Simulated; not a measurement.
Bk XXVI, configuration [Xe] 4f14 5d4.

All-electron calculation, scalar-relativistic Kohn-Sham, BLYP, spin-polarised, spherical densities, finite nucleus; open shells are filled with parallel spins first (spin-orbit coupling, left out, can overturn this in heavy ions); Fermi nuclear charge, rms radius 5.82 fm (estimated from 0.836 A^(1/3) + 0.57 fm). Program: a radial shooting solver on a logarithmic mesh with Libxc functionals.

Energy parts (hartree):
total: -31811.7509
kinetic: 38305.0569
electron-nucleus: -79620.9330
Hartree: 9999.9131
exchange-correlation: -495.7880

Orbitals (lengths in bohr, moments of r in powers of bohr; <r^-3> diverges for s and p1/2; r(90%) holds 90 % of the orbital's charge):
orbital  occ.  eigenvalue (hartree)      <r^2>  r(90%)  <r^-3>       <r^4>
1s up       1             -4877.066  0.0002247  0.0235       -   1.471e-07
1s down     1             -4877.065  0.0002247  0.0235       -   1.471e-07
2s up       1             -950.0580   0.003332  0.0828       -  0.00001959
2s down     1             -950.0109   0.003332  0.0828       -  0.00001959
2p up       3             -778.5786   0.003068  0.0819   59710  0.00001885
2p down     3             -778.5373   0.003068  0.0819   59710  0.00001885
3s up       1             -261.1860    0.02133   0.201       -   0.0006873
3s down     1             -261.1652    0.02133   0.201       -   0.0006872
3p up       3             -214.1404    0.02336   0.212   14810   0.0008536
3p down     3             -214.1178    0.02336   0.212   14810   0.0008534
3d up       5             -176.5734    0.01953   0.200    1565   0.0006628
3d down     5             -176.5374    0.01953   0.200    1565   0.0006628
4s up       1             -85.20489    0.09670   0.418       -     0.01332
4s down     1             -85.16099    0.09670   0.418       -     0.01331
4p up       3             -69.78161     0.1141   0.457    4051     0.01884
4p down     3             -69.74041     0.1140   0.457    4049     0.01881
4d up       5             -55.43226     0.1228   0.482   396.3     0.02290
4d down     5             -55.38311     0.1226   0.482   396.4     0.02281
4f up       7             -40.71251     0.1160   0.485   91.52     0.02301
4f down     7             -40.66106     0.1156   0.484   91.66     0.02281
5s up       1             -35.68595     0.3728   0.809       -      0.1896
5s down     1             -35.47462     0.3711   0.807       -      0.1882
5p up       3             -30.38946     0.4526   0.893    1179      0.2806
5p down     3             -30.14831     0.4517   0.892    1188      0.2802
5d up       4             -25.00620     0.5425   0.984   109.9      0.4100
5d down     0             -24.75752     0.5436   0.987   110.2      0.4131
6s up       0             -19.46011      1.120    1.38       -       1.662
6s down     0             -19.34066      1.138    1.39       -       1.712
6p up       0             -17.19938      1.343    1.52   477.5       2.391
6p down     0             -17.12717      1.366    1.53   464.1       2.467

The highest occupied level is 5d up at -680.45 eV. For comparison, the ionisation energy in NIST's Atomic Spectra Database is 700 eV (theoretical). In exact Kohn-Sham theory the highest level is minus the ionisation energy, but local and semilocal functionals leave it too shallow, through self-interaction and a potential that decays too fast; potentials with the right tail come closer. The density falls to 0.001 e/bohr^3 at r = 1.58 bohr. Spin moment in Bohr magnetons: 4.

Cost: the run behind this took 0.22 s of wall time on one thread (processor not recorded).
